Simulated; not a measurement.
Reaction (formal exchange of groups at a C–B bond): `OBCCBr` + BH₃ → `BCCBr` + `BO`

Calculated with an electronic-structure code (gas phase, PBE0-D4/def2-TZVP geometries, no zero-point term in ΔE). CCSD(T)/CBS is the MP2 limit (def2-TZVPP, def2-QZVPP) plus CCSD(T) − MP2 in def2-TZVPP, frozen cores. This one scheme is used for every species. Functionals use def2-TZVPP. For Br outer-core shells are correlated without core-valence functions, which leaves a few kJ/mol of doubt a bond. Scalar relativity is left out up to krypton. One conformer a species, not always the lowest.

(1) Is it downhill or uphill in electronic energy at CCSD(T)/CBS, and by how much? (Estimate.)

(2) What do these levels give: ωB97X-V, r2SCAN, MP2/def2-TZVPP, SCS-MP2/def2-TZVPP, MP2/def2-QZVPP, HF/CBS(def2)? (An estimate is asked.)

Largest T1 diagnostic among the species: 0.014.

Answers

(1) Computed: Nearly level: ΔE = -0.01 eV.

(2) The program gave: ωB97X-V -0.01, r2SCAN -0.03, MP2/def2-TZVPP 0.00, SCS-MP2/def2-TZVPP 0.00, MP2/def2-QZVPP 0.00, HF/CBS(def2) 0.00 eV.

The D4 term adds +0.03 eV with B3LYP and +0.02 eV with PBE0; it sums over pairs of atoms, weighted by their polarisabilities, and B3LYP, whose exchange is more repulsive, gets the larger term.

B3LYP here is the variant with VWN-RPA as its local correlation; programs differ in this.

Wall-clock times of runs on species here (4 to 11 atoms): PBE0-D4/def2-TZVPP single point (4 runs), 0.45 to 6 s each; CCSD(T)/def2-TZVPP single point (4 runs), 0.85 s to 7.9 min each. They ran on 2 to 4 threads of Arm Neoverse N1 or Arm Neoverse V1 (where recorded). Some hosts were shared, and the program was a development build.
